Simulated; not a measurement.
Input (CCSD(T)/def2-SVP):

Input:
```yaml
crystal:
  periodic: [false, false, false]
  atoms:
    - {symbol: W, position_ang: [0.01026822, 0.00530798, -0.04360901]}
    - {symbol: H, position_ang: [-0.11524659, -0.15368638, 1.78918639]}
    - {symbol: H, position_ang: [-0.97189413, 0.82023766, 1.06403684]}
    - {symbol: H, position_ang: [0.15687400, -1.67771807, -0.05664018]}
    - {symbol: H, position_ang: [-1.44872460, 0.62688432, -0.59889190]}
    - {symbol: H, position_ang: [0.24333997, -0.89508482, 1.55055887]}
    - {symbol: H, position_ang: [1.37580339, 0.88657660, -0.52118328]}
basis:
  gaussian:
    orbitals: def2-SVP
total_charge: 1
magnetization: {spin_polarized: true, initial_magnetization: 1}
correlation: {method: ccsd_t, electrons: outside_noble_gas}
```

Output:

```
Functional definition: HF
integrals: 0.05 GiB planned
633 factors; integrals over basis functions are off by at most 1.3e-3 eV
mean field: 0.12 GiB planned
mean field evaluation 1: about -1887.9487 eV, gradient 1.2e1 eV
mean field evaluation 2: about -1887.9542 eV, gradient 1.2e1 eV
mean field evaluation 4: about -1889.0796 eV, gradient 1.8e0 eV
mean field evaluation 8: about -1889.1425 eV, gradient 2.1e-1 eV
mean field evaluation 16: about -1888.9294 eV, gradient 5.0e0 eV
mean field evaluation 32: about -1887.3754 eV, gradient 3.1e-1 eV
mean field evaluation 64: about -1887.3812 eV, gradient 2.0e-2 eV
mean field -1889.14644604 eV, -69.4248513827 hartree, gradient 3.3e-6 eV, S^2 0.783766; 1 other end points of the search recorded, 0 dependent functions left out
determinant -1889.14644604 eV, -69.4248513827 hartree, with singles and doubles -1895.92389761 eV, -69.6739181339 hartree
determinant -1887.38113227 eV, -69.3599772980 hartree, with singles and doubles -1894.10840493 eV, -69.6072000086 hartree
4 core orbitals not correlated
reference -1889.14644604 eV, -69.4248513827 hartree; 6, 5 occupied and 52, 53 virtual orbitals, 633 factors
second order -5.81084061 eV of doubles, -0.00000000 eV of singles
coupled cluster: 0.20 GiB planned
cycle   1  -6.77867674 eV  change   -1.2e-3 eV  update   1.4e-3
cycle   2  -6.77944407 eV  change   -7.7e-4 eV  update   1.1e-3
cycle   3  -6.77974228 eV  change   -3.0e-4 eV  update   4.6e-4
cycle   4  -6.77958514 eV  change    1.6e-4 eV  update   2.3e-4
cycle   5  -6.77999076 eV  change   -4.1e-4 eV  update   1.2e-4
cycle   6  -6.78004971 eV  change   -5.9e-5 eV  update   7.1e-5
cycle   7  -6.77994422 eV  change    1.1e-4 eV  update   4.1e-5
cycle   8  -6.77991980 eV  change    2.4e-5 eV  update   1.4e-5
cycle   9  -6.77992394 eV  change   -4.1e-6 eV  update   7.4e-6
perturbative correction -0.22280857 eV, -0.0081880640 hartree
Total energy: -1896.14917855 eV, -69.6821970557 hartree
```

The spin state was set by rule; other spins were not relaxed.
